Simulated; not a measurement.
Cost and result up the ladder for (MeCd-mu-OMe)2 (C4H12Cd2O2) (20 atoms). Charge 0, multiplicity 1. Geometry: PBE-D4/def2-SVP.

```xyz
20

C    -1.363    0.580    3.557
C    -0.774   -2.616    0.161
C     1.277   -0.557   -3.593
C     0.870    2.590   -0.120
Cd   -0.639    0.297    1.578
Cd    0.530   -0.263   -1.624
O    -0.504   -1.243    0.026
O     0.303    1.304   -0.110
H    -1.525    1.657    3.757
H    -0.625    0.187    4.284
H    -2.319    0.038    3.691
H    -1.622   -2.803    0.863
H    -1.060   -3.081   -0.813
H     0.100   -3.196    0.551
H     2.350   -0.827   -3.549
H     1.166    0.373   -4.184
H     0.723   -1.373   -4.095
H     0.256    3.320    0.459
H     0.954    2.996   -1.156
H     1.899    2.615    0.319
```

The program on 4 threads of Arm Neoverse V1 on a shared host. Times are rough, and most runs start from the orbitals of an earlier one. ωB97X-V/def2-TZVP serves as the yardstick here, not as an exact answer. Differences are given only for rows in sets of like size (and for xTB, whose basis is part of the method), since another set adds its own error. Binding counts from free atoms at the same level (C triplet, Cd singlet, O triplet, H doublet; other spins of the atoms weren't run), without zero-point energy or a counterpoise term.

In the def2 sets Cd takes a core potential; there is no spin–orbit coupling. Correlated methods freeze 6 core orbitals; core or outer-core shells of Cd are correlated, in sets that lack core-valence functions. Another isomer (singlet) lies 0.81 eV lower at PBE0-D4/def2-TZVP; other spin states weren't run for this one.

Correlated methods converge slowly with the basis.

```csv
level,functions,binding energy per atom (eV),difference from ωB97X-V/def2-TZVP (eV)
MP2/def2-TZVP,338,3.43,-0.08
PBE0-D4/def2-TZVP,338,3.49,-0.02
ωB97X-V/def2-TZVP,338,3.52,0.00
r2SCANh-D4/def2-TZVP,338,3.49,-0.03
PBE-D4/def2-SVP,206,3.59,–
BLYP-D4/def2-TZVP,338,3.47,-0.05
PBE-D4/def2-TZVP (with forces),338,3.55,0.03
PBE0-D4/def2-SVP,206,3.54,–
r2SCAN-D4/def2-TZVP,338,3.51,0.00
```

Question: Estimate how long each takes.

Answer: PBE-D4/def2-SVP 4 s; PBE0-D4/def2-SVP 6.5 s; BLYP-D4/def2-TZVP 7 s; PBE-D4/def2-TZVP (with forces) 8 s; PBE0-D4/def2-TZVP 14 s; r2SCAN-D4/def2-TZVP 14 s; MP2/def2-TZVP 17 s; r2SCANh-D4/def2-TZVP 19 s; ωB97X-V/def2-TZVP 31 s. On shared hardware such times vary by a factor of up to 3.
